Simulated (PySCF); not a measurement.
PySCF input (CCSD(T)/cc-pVDZ):

```python
from pyscf import gto, scf, mp, cc as ccmod

mol = gto.M(
    atom='''
    B    -0.43661856   -0.76965890   -1.10615477
    H     0.34896007   -1.70157442   -1.19043560
    P     0.13753784    0.31066680    0.28713562
    H    -0.92010685    1.04893702    0.86718458
    H     0.69117203   -0.15907006    1.54699049
    ''',
    basis='cc-pvdz',
    charge=-1,
    spin=0,
    verbose=4,
)

mf = scf.RHF(mol)
mf.conv_tol = 1e-10
mf.max_cycle = 100
mf.kernel()
mp2 = mp.MP2(mf, frozen=6).run()
cc = ccmod.CCSD(mf, frozen=6)
cc.max_cycle = 100
cc.kernel()
et = cc.ccsd_t()
print(f'E(CCSD(T)) = {cc.e_tot + et:.9f}')
```

End of the output:

```
Extra cycle  E= -367.053182085588  delta_E= -7.96e-13  |g|= 3.08e-07  |ddm|= 1.69e-06
converged SCF energy = -367.053182085588

******** <class 'pyscf.mp.mp2.RMP2'> ********
nocc = 6, nmo = 41
frozen orbitals 6
E(RMP2) = -367.271877479216  E_corr = -0.218695393627535
E(SCS-RMP2) = -367.277748456143  E_corr = -0.224566370554551
E_corr(same-spin) = -0.0436939636136436
E_corr(oppo-spin) = -0.175001430013892

******** <class 'pyscf.cc.ccsd.CCSD'> ********
CC2 = 0
CCSD nocc = 6, nmo = 41
frozen orbitals 6
max_cycle = 100
direct = 0
conv_tol = 1e-07
conv_tol_normt = 1e-05
diis_space = 6
diis_start_cycle = 0
diis_start_energy_diff = 1e+09
Init t2, MP2 energy = -367.271877479  E_corr(MP2) -0.218695393412159
Init E_corr(CCSD) = -0.218695393412236
cycle = 1  E_corr(CCSD) = -0.246104348245678  dE = -0.0274089548  norm(t1,t2) = 0.0595967
cycle = 2  E_corr(CCSD) = -0.254227032445357  dE = -0.0081226842  norm(t1,t2) = 0.0240309
cycle = 3  E_corr(CCSD) = -0.257895825348029  dE = -0.0036687929  norm(t1,t2) = 0.0142879
cycle = 4  E_corr(CCSD) = -0.258987059819901  dE = -0.00109123447  norm(t1,t2) = 0.00587073
cycle = 5  E_corr(CCSD) = -0.258610822377971  dE = 0.000376237442  norm(t1,t2) = 0.00282131
cycle = 6  E_corr(CCSD) = -0.258641245648065  dE = -3.04232701e-05  norm(t1,t2) = 0.000798144
cycle = 7  E_corr(CCSD) = -0.258652301708123  dE = -1.10560601e-05  norm(t1,t2) = 0.000444814
cycle = 8  E_corr(CCSD) = -0.258654178027255  dE = -1.87631913e-06  norm(t1,t2) = 0.000271155
cycle = 9  E_corr(CCSD) = -0.258651408636894  dE = 2.76939036e-06  norm(t1,t2) = 0.000160117
cycle = 10  E_corr(CCSD) = -0.258650288111419  dE = 1.12052548e-06  norm(t1,t2) = 6.26605e-05
cycle = 11  E_corr(CCSD) = -0.258648652050111  dE = 1.63606131e-06  norm(t1,t2) = 3.05293e-05
cycle = 12  E_corr(CCSD) = -0.258647761939248  dE = 8.90110863e-07  norm(t1,t2) = 1.39882e-05
cycle = 13  E_corr(CCSD) = -0.258647674981517  dE = 8.69577312e-08  norm(t1,t2) = 6.88535e-06
CCSD converged
E(CCSD) = -367.3118297605695  E_corr = -0.2586476749815168
CCSD(T) correction = -0.00895316334426562
E(CCSD(T)) = -367.320782924
```
